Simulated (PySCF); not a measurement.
Isomers of C7H10S, from PBE0-D3(BJ)/def2-SVP geometry optimisation, gas phase (PySCF). One conformer each, no zero-point energy, no frequencies.

Question: Which isomer lies lowest at this level?
A. `[CH2:1]=[CH:2][C@@H:3]1[CH2:4][CH2:5][C:6](=[S:7])[CH2:8]1` with C1–C2–C3–C4 -123°, C2–C3–C4–C5 -163°, C3–C4–C5–C6 31°, C4–C5–C6–S7 169°, C5–C6–C8–C3 -13°: A = 4507, B = 868.0, C = 762.3 MHz, dipole 2.70 D
B. `[CH3:1][CH:2]([CH3:3])[c:4]1[cH:5][cH:6][cH:7][s:8]1` with C1–C2–C4–C5 116°: A = 3291, B = 1252, C = 1128 MHz, dipole 0.66 D
C. `[CH3:1][C:2](=[S:3])[C@H:4]1[CH:5]=[C:6]([CH3:7])[CH2:8]1` with C1–C2–C4–C5 -28°: A = 4515, B = 885.6, C = 830.4 MHz, dipole 3.55 D

Answer: B. That is `CC(C)c1cccs1`, 21.2 kcal/mol below the next.

```csv
SMILES,mapped SMILES,E (Eh),relative (kcal/mol),relative (kJ/mol),dipole (D)
CC(C)c1cccs1,[CH3:1][CH:2]([CH3:3])[c:4]1[cH:5][cH:6][cH:7][s:8]1,-670.18256,0.0,0.0,0.66
C=C[C@@H]1CCC(=S)C1,[CH2:1]=[CH:2][C@@H:3]1[CH2:4][CH2:5][C:6](=[S:7])[CH2:8]1,-670.14876,21.2,88.7,2.70
CC(=S)[C@H]1C=C(C)C1,[CH3:1][C:2](=[S:3])[C@H:4]1[CH:5]=[C:6]([CH3:7])[CH2:8]1,-670.12047,39.0,163.0,3.55
```

As drawn, the lowest has an aromatic ring, which the highest lacks; the highest has a four-membered ring, a C=S bond and a C=C bond outside aromatic rings, which the lowest lacks.

Run times: 3 timed runs behind this (PBE0-D3(BJ)/def2-SVP geometry optimisation; inputs of 18 atoms) took 47 s to 5.1 min of wall time each, on one thread of Arm Neoverse N1 (where recorded). Some hosts were shared, so the times are rough.
